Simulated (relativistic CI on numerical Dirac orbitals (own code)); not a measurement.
# No XXVII: q coefficients and field-shift factors

These numbers are calculated, not measured: Dirac-Coulomb-Breit CI, KLI orbitals optimised for each configuration, derivatives by finite differences, unscaled Slater integrals, QED left out (own radial code, finite nucleus).

CI space (outside the closed core [Kr] 4d10 4f14): 5s2.5p6.5d8, 5s2.5p6.5d7.5f, 5s2.5p5.5d9, 5s2.5p4.5d10, 5s2.5p6.5d7.6s, 5s.5p6.5d9, 5s2.5p6.5d7.6p, 5s2.5p6.5d6.6s2. Levels of other configurations are missing.

With x = (α/α₀)² − 1 an excitation energy changes as ω = ω₀ + qx; K = 2q/ω₀ is the relative enhancement. Terms are leading LS components, so labels can repeat. The field-shift factor is F = δν/δ⟨r²⟩ for the transition from the lowest level.

Lowest level 5s2.5p6.5d8 3F_4.

```tsv
Level	ω₀ (cm⁻¹)	q (cm⁻¹)	K	F (GHz/fm²)
5s2.5p6.5d8 1D_2	17638	-914.6	-0.104	1.33
5s2.5p6.5d8 3P_0	59391	2792	0.094	4.95
5s2.5p6.5d8 3F_3	154567	161500	2.09	33.4
5s2.5p6.5d8 3P_2	174656	162500	1.86	35.1
5s2.5p6.5d8 3P_1	183866	162000	1.76	36.9
5s2.5p6.5d8 1G_4	189648	159700	1.68	35.7
5s2.5p6.5d8 3F_2	325585	323900	1.99	66.8
5s2.5p6.5d8 1S_0	378619	323600	1.71	69.3
5s2.5p5.5d9 1D°_2	1216337	177900	0.293	127
5s2.5p5.5d9 3F°_4	1218800	193300	0.317	127
5s2.5p5.5d9 3D°_3	1221338	127500	0.209	123
5s2.5p6.5d7.5f 3G°_4	1244125	525.4	0.000845	117
5s2.5p6.5d7.5f 5G°_5	1246782	-2952	-0.00474	118
5s2.5p6.5d7.5f 3P°_2	1255468	-6405	-0.0102	118
5s2.5p6.5d7.5f 5G°_6	1260126	240.5	0.000382	119
5s2.5p6.5d7.5f 3D°_1	1261595	54920	0.0871	121
5s2.5p6.5d7.5f 3F°_2	1266090	355.9	0.000562	119
5s2.5p6.5d7.5f 3I°_7	1267431	-9267	-0.0146	118
5s2.5p6.5d7.5f 3F°_3	1267907	31770	0.0501	122
5s2.5p6.5d7.5f 3G°_4	1276624	-5899	-0.00924	119
5s2.5p6.5d7.5f 3F°_3	1282367	-4000	-0.00624	120
5s2.5p6.5d7.5f 3H°_6	1288182	15120	0.0235	126
5s2.5p6.5d7.5f 5I°_8	1290826	19440	0.0301	128
```

At this charge energies of transitions that change n are usually good to better than 1 %, and those within a shell (Δn = 0) to a few per cent. Terms inside the open d or f shell come out 10 to 20 % too wide with unscaled integrals.
